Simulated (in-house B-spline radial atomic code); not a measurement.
Orbital energies and mean radii along the 87-electron series, configuration 1s2 2s2 2p6 3s2 3p6 3d10 4s2 4p6 4d10 4f14 5s2 5p6 5d10 5f5/2(1) 6s2 6p6. The effective charge is n√(-2ε), a non-relativistic measure. Computed with a radial B-spline atomic code at the basis-set limit: Dirac-Hartree-Fock, jj configuration that fills j = l - 1/2 first, finite nuclei.

```json
{"ion": "Th3+", "Z": "90", "energy of 5p1/2 (Eh)": "-9.8772", "mean radius of 5p1/2 (bohr)": "0.73424", "energy of 5d5/2 (Eh)": "-4.3474", "mean radius of 5d5/2 (bohr)": "0.94536", "energy of 5p3/2 (Eh)": "-8.1283", "mean radius of 5p3/2 (bohr)": "0.80898", "energy of 6p3/2 (Eh)": "-1.6832", "mean radius of 6p3/2 (bohr)": "1.9355", "effective charge of 5p1/2": "22.223"}
{"ion": "Pa4+", "Z": "91", "energy of 5p1/2 (Eh)": "-11", "mean radius of 5p1/2 (bohr)": "0.71562", "energy of 5d5/2 (Eh)": "-5.1572", "mean radius of 5d5/2 (bohr)": "0.91564", "energy of 5p3/2 (Eh)": "-9.099", "mean radius of 5p3/2 (bohr)": "0.78957", "energy of 6p3/2 (Eh)": "-2.19", "mean radius of 6p3/2 (bohr)": "1.827", "effective charge of 5p1/2": "23.452"}
{"ion": "U5+", "Z": "92", "energy of 5p1/2 (Eh)": "-12.196", "mean radius of 5p1/2 (bohr)": "0.69777", "energy of 5d5/2 (Eh)": "-6.0282", "mean radius of 5d5/2 (bohr)": "0.8878", "energy of 5p3/2 (Eh)": "-10.134", "mean radius of 5p3/2 (bohr)": "0.771", "energy of 6p3/2 (Eh)": "-2.74", "mean radius of 6p3/2 (bohr)": "1.7331", "effective charge of 5p1/2": "24.694"}
{"ion": "Np6+", "Z": "93", "energy of 5p1/2 (Eh)": "-13.461", "mean radius of 5p1/2 (bohr)": "0.68066", "energy of 5d5/2 (Eh)": "-6.9543", "mean radius of 5d5/2 (bohr)": "0.86172", "energy of 5p3/2 (Eh)": "-11.226", "mean radius of 5p3/2 (bohr)": "0.75325", "energy of 6p3/2 (Eh)": "-3.3296", "mean radius of 6p3/2 (bohr)": "1.6511", "effective charge of 5p1/2": "25.943"}
```

(1) How does the screening of 5p1/2 change?

Answers

(1) Z less the effective charge goes from 67.78 at Z = 90 to 67.06 at Z = 93; as the effective charge is taken from the energy by the non-relativistic formula, relativistic binding enters this too.

Cost: 4 timed runs behind this took 1.2 to 1.8 s of wall time each, on one thread (processor not recorded).
